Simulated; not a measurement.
Input (PBE0/STO-3G):

Input:
```yaml
crystal:
  periodic: [false, false, false]
  atoms:
    - {symbol: Mg, position_ang: [1.07465477, 0.19135820, 0.12472361]}
    - {symbol: Br, position_ang: [-0.32716292, 1.64158889, -1.35875099]}
    - {symbol: Br, position_ang: [-0.04129015, -1.70719742, 1.31598861]}
basis:
  gaussian:
    orbitals: STO-3G
hamiltonian:
  xc: {name: PBE0}
total_charge: -1
magnetization: {spin_polarized: true, initial_magnetization: 1}
```

Output:

```
Functional definition: PBE0
integrals: 0.01 GiB planned
436 factors; integrals over basis functions are off by at most 6.4e-5 eV
mean field: 0.27 GiB planned
mean field evaluation 1: about -143920.4149 eV, gradient 9.0e0 eV
mean field evaluation 2: about -143920.9709 eV, gradient 4.8e0 eV
mean field evaluation 4: about -143921.1177 eV, gradient 2.3e-1 eV
mean field evaluation 8: about -143921.2235 eV, gradient 5.4e-3 eV
mean field -143921.22347039 eV, -5289.0074092279 hartree, gradient 6.9e-5 eV, S^2 0.750647; 0 other end points of the search recorded, 0 dependent functions left out
reference -143921.22348227 eV, -5289.0074096645 hartree; 42, 41 occupied and 3, 4 virtual orbitals, 436 factors
Total energy: -143921.22348227 eV, -5289.0074096645 hartree
```
